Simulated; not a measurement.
Input (RI-MP2/def2-QZVPPD): A basis named .json is the Basis Set Exchange file of that set.

Input:
```yaml
crystal:
  periodic: [false, false, false]
  atoms:
    - {symbol: Ca, position_ang: [0.00000000, 0.00000000, 0.00000000]}
    - {symbol: Cl, position_ang: [0.00000000, 0.00000000, 2.46962058]}
    - {symbol: Cl, position_ang: [-0.00000000, -0.00000000, -2.46962058]}
basis:
  gaussian:
    orbitals: def2-QZVPPD.json
    fitting: {mean_field: def2-universal-jkfit, correlation: def2-QZVPPD-RIFIT.json}
total_charge: 1
magnetization: {spin_polarized: true, initial_magnetization: 1}
correlation: {method: mp2, electrons: outside_noble_gas}
```

Output:

```
WARN dft: RAYON_NUM_THREADS=1 ignored (pool sized by the plan → 1); use --threads N
Functional definition: HF
integrals: 0.21 GiB planned
416 factors; integrals over basis functions are off by at most 1.5e0 eV
565 factors; integrals over basis functions are off by at most 7.5e-1 eV
mean field: 0.76 GiB planned
mean field evaluation 1: about -43417.3828 eV, gradient 1.8e1 eV
mean field evaluation 2: about -43419.0374 eV, gradient 7.8e0 eV
mean field evaluation 4: about -43419.2456 eV, gradient 5.4e-1 eV
mean field evaluation 8: about -43419.2519 eV, gradient 2.2e-2 eV
mean field evaluation 16: about -43419.2519 eV, gradient 9.6e-6 eV
mean field evaluation 32: about -43419.2519 eV, gradient 2.4e-5 eV
mean field evaluation 64: about -43419.7689 eV, gradient 1.4e0 eV
mean field evaluation 96: about -43419.7316 eV, gradient 5.0e0 eV
mean field evaluation 128: about -43419.5471 eV, gradient 1.4e-4 eV
mean field -43419.98218679 eV, -1595.6549142434 hartree, gradient 2.4e-6 eV, S^2 0.760463; 19 other end points of the search recorded, 0 dependent functions left out
19 core orbitals not correlated
reference -43419.98218679 eV, -1595.6549142434 hartree; 8, 7 occupied and 201, 202 virtual orbitals, 565 factors
second order -10.94175494 eV of doubles, -0.00000000 eV of singles
Total energy: -43430.92394173 eV, -1596.0570163210 hartree
```
